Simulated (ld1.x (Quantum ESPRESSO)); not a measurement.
## U: PAW pseudisation with LDA (PZ), scalar-relativistic reference atom.

- Element: uranium (U)
- Generator: ld1.x (Quantum ESPRESSO) 7.5
- Type: PAW
- Functional: LDA (PZ)
- Relativity: scalar-relativistic
- Frozen core: [Xe] 4f14 5d10
- Valence charge: 14
- Reference configuration: 5f3 6s2 6p6 6d1 7s2 7p0
- Partial waves: 6s (bound): rcut 2.15, rcutus 2.45 bohr; 7s (bound): rcut 2.15, rcutus 2.45 bohr; 6p (bound): rcut 2.35, rcutus 3.05 bohr; 7p (bound, empty): rcut 2.35, rcutus 3.05 bohr; 6d (bound): rcut 3.20, rcutus 4.30 bohr; 6d channel at 2.75 Ry: rcut 3.20, rcutus 4.30 bohr; 5f (bound): rcut 1.10, rcutus 1.20 bohr; 5f channel at 4.15 Ry: rcut 1.10, rcutus 1.20 bohr
- Local potential: all-electron potential smoothed inside 3.35 bohr (lloc = -2)
- Core correction: a·sin(br)/r model core, default radius (ld1.x builds one for every PAW set, though the input has nlcc=.false.)
- Augmentation charge: BESSEL, radius 1.25 bohr

Results:

- Cutoffs needed: 90 Ry and 160 Ry (the cutoffs (Ry, on a coarse ladder) from which the occupation-weighted sum of valence levels, in a spherical-Bessel basis at the reference potential, stays within 10 and 1 mRy of its value at 400 Ry)
- Ghost test: no extra level below or beside the all-electron valence levels (s, p, d, f tested) (spherical-Bessel basis up to 400 Ry, 20 bohr box)
- Configuration tests: test run stopped at test 3 of 9 (negative rho)
- Lowest eigenvalue of the overlap operator: 0.08 (p channel)

Generation and tests took about 3.7 s on one core of a shared server CPU.
